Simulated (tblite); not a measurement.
Compound: C9H10.
Cartesian coordinates in Å at the GFN2-xTB level; atoms count from 1:
```
atom  x, y, z in Å
C1    -1.7745    3.0751   -0.8070
C2    -1.8749    1.7718   -1.0595
C3    -0.9696    0.7864   -0.5299
C4    -1.0697   -0.5274   -0.7813
C5    -0.1677   -1.5361   -0.2580
C6    -0.3204   -2.8378   -0.5461
C7     0.8981   -1.1088    0.5794
C8     1.8020   -0.7535    1.2882
C9     2.8898   -0.3338    2.1426
H10   -0.9910    3.4669   -0.1789
H11   -2.4650    3.7920   -1.2167
H12   -2.6714    1.4025   -1.6940
H13   -0.1697    1.1475    0.1037
H14   -1.8674   -0.8972   -1.4137
H15    0.3490   -3.5857   -0.1582
H16   -1.1217   -3.1783   -1.1797
H17    3.4525   -1.2023    2.4849
H18    3.5614    0.3281    1.5951
H19    2.5003    0.1998    3.0101
```

All values are computed: GFN2-xTB (tblite) harmonic vibrations without scaling, gas phase. Against measured fundamentals such values can be off by several per cent, at times by over 20. One conformer, not necessarily the lowest.

Harmonic wavenumbers (cm⁻¹): 25.7, 62.5, 73.8, 127.2, 155.5, 171.6, 212.4, 264.4, 302.6, 309.5, 379.9, 478.1, 541.0, 573.4, 648.0, 686.3, 705.7, 805.8, 859.7, 879.0, 940.7, 974.2, 977.1, 1020.4, 1027.1, 1031.2, 1102.9, 1175.7, 1222.8, 1286.7, 1297.4, 1333.1, 1389.4, 1403.6, 1412.6, 1455.2, 1456.1, 1616.1, 1632.7, 1657.7, 2378.2, 2994.8, 2997.8, 3005.9, 3046.7, 3050.6, 3068.0, 3099.1, 3107.3, 3129.6, 3138.8.

A = 2072, B = 890.8, C = 625.5 MHz; mass 118.078 u (most abundant isotopes); point group Cs, symmetry number 1.

Zero-point energy?

½Σν̃ = 33346 cm⁻¹ = 398.91 kJ/mol.

What is S at 350 K and 1 bar for an ideal gas of classical rigid rotors and harmonic oscillators?

Translation 171.69, rotation 127.56, vibration 166.29: S = 465.5 J/(mol K).

And Cp and H(350 K) − H(0)?

Cp = 187.68 J/(mol K), of which vibrations give 154.42 (their classical limit is 51 R = 424.0); H(350 K) − H(0) = 40.39 kJ/mol without the zero-point energy, 28.75 from vibrations.

How do the functions run with temperature in this model?

| T (K) | S (J/(mol K)) | Cp (J/(mol K)) | H − H(0) (kJ/mol) | G − H(0) (kJ/mol) | ln q(vib) |
| --- | --- | --- | --- | --- | --- |
| 50 | 255.6 | 61.0 | 2.30 | -10.48 | 1.00 |
| 100 | 306.1 | 86.7 | 6.02 | -24.59 | 2.60 |
| 298.15 | 437.1 | 167.0 | 31.19 | -99.14 | 8.64 |
| 373.15 | 477.8 | 196.6 | 44.84 | -133.47 | 10.77 |
| 500 | 541.7 | 240.1 | 72.63 | -198.20 | 14.26 |
| 750 | 651.6 | 301.8 | 140.93 | -347.76 | 20.73 |
| 1000 | 744.4 | 342.8 | 221.83 | -522.57 | 26.66 |

q(vib) and H(0) count from the zero-point level.

Which modes carry the vibrational entropy at 350 K?

25.7 cm⁻¹: 27.01; 62.5 cm⁻¹: 19.64; 73.8 cm⁻¹: 18.26; 127.2 cm⁻¹: 13.80; 155.5 cm⁻¹: 12.18; 171.6 cm⁻¹: 11.39 J/(mol K); the other 45 give 64.02 together.

Hindered rotation and anharmonicity are outside this model. Other conformers, if any are populated, would add a mixing term that is left out.

The run took 1.1 s wall on one thread of an Arm Neoverse N1, no GPU, on a shared host. This covers the Hessian and the dipole derivatives.
